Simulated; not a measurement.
Results of a calculation; reference values are marked as such.
Species: Re3+. Configuration: [Xe] 4f14 5d3.5 6s0.5 (fractional occupations, a model configuration).

Level of theory: non-relativistic Kohn-Sham, LDA (Slater exchange, Perdew-Wang correlation), spin-polarised, spherical densities, point nucleus; open shells are filled with parallel spins first (spin-orbit coupling, left out, can overturn this in heavy ions); relativity is left out, which matters for an element this heavy (a radial shooting solver on a logarithmic mesh with Libxc functionals).

Energy parts (eV):
part                       energy
total                  -429348.88
kinetic                 429197.39
electron-nucleus      -1020415.00
Hartree                 170159.52
exchange-correlation     -8290.79

Orbitals (lengths in bohr, moments of r in powers of bohr; r(max) is where P^2 peaks):
orbital	occ.	eigenvalue (eV)	r(max)
1s up	1	-65547.53	0.01341
1s down	1	-65547.52	0.01341
2s up	1	-10837.06	0.07301
2s down	1	-10836.83	0.07301
2p up	3	-10398.81	0.05665
2p down	3	-10398.62	0.05664
3s up	1	-2511.871	0.2004
3s down	1	-2511.756	0.2004
3p up	3	-2307.393	0.1887
3p down	3	-2307.278	0.1887
3d up	5	-1924.908	0.1486
3d down	5	-1924.744	0.1486
4s up	1	-533.7658	0.4500
4s down	1	-533.5421	0.4501
4p up	3	-447.8164	0.4504
4p down	3	-447.5783	0.4504
4d up	5	-290.5927	0.4458
4d down	5	-290.3064	0.4458
5s up	1	-101.6986	1.025
5s down	1	-99.6528	1.021
4f up	7	-84.0444	0.4095
4f down	7	-83.5943	0.4093
5p up	3	-75.9947	1.098
5p down	3	-73.7365	1.092
5d up	3.5	-36.8709	1.355
5d down	0	-34.2794	1.345
6s up	0.5	-28.5949	2.450
6s down	0	-26.6028	2.485
6p up	0	-22.3129	2.786
6p down	0	-20.7059	2.857
7s up	0	-12.4689	5.069
7s down	0	-11.9947	5.240

The highest occupied level is 6s up at -28.595 eV. The configuration is held as typed, so some empty levels lie below it. The electron density at the nucleus is 3.017e+05 e/bohr^3. The density falls to 0.001 e/bohr^3 at r = 3.62 bohr. Spin moment in Bohr magnetons: 4. Summed over all electrons, <r^2> = 39.14 bohr^2, which gives a Langevin (diamagnetic) susceptibility term of -31 x 10^-6 cm^3/mol. The spin density at the nucleus is 9.65 e/bohr^3 (1s -0.03, 2s -0.14, 3s -0.11, 4s 0.02, 5s -2.32, 6s 12.23).

Cost: the run behind this took 0.21 s on one thread (processor not recorded).
